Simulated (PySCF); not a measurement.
# Pu⁺ (plutonium, charge +1) across methods

[Rn] 5f6 7s1, high-spin 8F determinant. All numbers are calculated (PySCF 2.14, scalar relativity by spin-free X2C-1e, in cc-pVTZ-X2C).

```tsv
method	E (hartree)	mean ε 6p β (eV)	mean ε 7s α (eV)	mean ε 5f α (eV)	Σ⟨r²⟩ (bohr²)	⟨S²⟩
LDA	-29557.75	-27.434	-9.566	-9.183	73.14	15.751
PBE	-29574.84	-27.044	-9.310	-9.066	73.39	15.752
UHF	-29565.94024	-31.902	-10.794	-15.351	74.57	15.757
r2SCAN	-29574.01	-27.582	-9.368	-9.211	73.42	15.753
PBE0	-29574.07	-28.578	-9.785	-10.778	73.33	15.752
```

Spin-orbit coupling, absent here, splits the open shell strongly.

Timing: 5 timed runs behind this needed 3.9 to 19 s of wall time each (median 6.9 s), on 2 threads of Arm Neoverse V2. The hosts were shared, so the times are rough. Work shared with other runs, such as the integrals, isn't counted.
